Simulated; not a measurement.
Relaxation of a periodic cell of 17 atoms, Si$_{16}$C (host Si, host structure diamond, interstitial C), to a largest force component of 0.08 eV/Å in at most 25 steps.

Level of theory: DFT PBE, scalar-relativistic, plane waves, PAW. Settings: PAW set soft_1, cutoff 420 eV, k mesh 2x2x2, fermi-dirac smearing 0.02 eV, spin collinear.

```xyz
17
Lattice="0.0000 5.4300 5.4300 5.4300 0.0000 5.4300 5.4300 5.4300 0.0000" Properties=species:S:1:pos:R:3:forces:R:3
Si 0.000 0.000 0.000 -0.05 0.07 0.06
Si 1.357 1.357 1.357 -0.09 0.00 0.00
Si 2.715 2.715 0.000 0.50 -0.48 0.48
Si 4.072 4.072 1.357 0.01 0.06 -0.03
Si 2.715 0.000 2.715 0.50 0.49 -0.49
Si 4.072 1.357 4.072 0.01 -0.04 0.05
Si 5.430 2.715 2.715 -0.57 -0.49 -0.50
Si 6.787 4.072 4.072 0.05 -0.01 0.00
Si 0.000 2.715 2.715 -0.04 -0.07 -0.07
Si 1.357 4.072 4.072 0.00 0.00 0.01
Si 2.715 5.430 2.715 0.06 0.01 -0.03
Si 4.072 6.787 4.072 0.00 0.04 -0.05
Si 2.715 2.715 5.430 0.06 -0.02 0.01
Si 4.072 4.072 6.787 0.00 -0.03 0.05
Si 5.430 5.430 5.430 -0.58 0.50 0.49
Si 6.787 6.787 6.787 -0.04 0.00 0.02
C 4.174 6.768 6.786 0.18 -0.03 0.00
```

Question: Where does it end, and by what steps?

Answer: The forces met the threshold. The threshold is loose, so the end isn't yet a minimum. Limits of this set-up: coarse k mesh, a small cell, in which the defect meets its images. After 12 steps the energy has fallen by 1.580 eV; C17 moved furthest, 1.59 Å. Joined: Si16–C17 (2.61 → 1.76 Å).

| step | energy less start (eV) | largest force component (eV/Å) | accepted |
| --- | --- | --- | --- |
| 0 | 0.0000 | 0.575 | yes |
| 1 | -0.1209 | 0.386 | yes |
| 2 | -0.2529 | 0.331 | yes |
| 3 | -0.2989 | 0.306 | yes |
| 4 | -0.4174 | 0.835 | yes |
| 5 | -0.7158 | 0.946 | yes |
| 6 | -0.9736 | 1.135 | yes |
| 7 | -1.1436 | 1.254 | yes |
| 8 | -1.3543 | 1.221 | yes |
| 9 | -1.4505 | 1.045 | yes |
| 10 | -1.5481 | 0.298 | yes |
| 11 | -1.5730 | 0.174 | yes |
| 12 | -1.5797 | 0.073 | yes |

```xyz
17
Lattice="0.0000 5.4300 5.4300 5.4300 0.0000 5.4300 5.4300 5.4300 0.0000" Properties=species:S:1:pos:R:3
Si -0.157 0.015 0.009
Si 1.203 1.355 1.359
Si 2.481 2.746 -0.032
Si 3.925 4.030 1.298
Si 2.484 -0.035 2.749
Si 3.924 1.305 4.027
Si 5.195 2.584 2.580
Si 6.497 4.071 4.071
Si -0.156 2.705 2.699
Si 1.152 4.072 4.072
Si 2.797 5.243 2.901
Si 3.925 6.846 4.114
Si 2.789 2.895 5.250
Si 3.924 4.117 6.839
Si 5.196 5.563 5.559
Si 7.529 6.784 6.792
C 5.766 6.774 6.798
```

Whether the end is a true minimum wasn't checked by a vibrational analysis.

Time of the run: 4.2 min on 1 thread of Intel(R) Xeon(R) Platinum 8488C (Sapphire Rapids), on a shared host, peak memory 0.73 GiB.
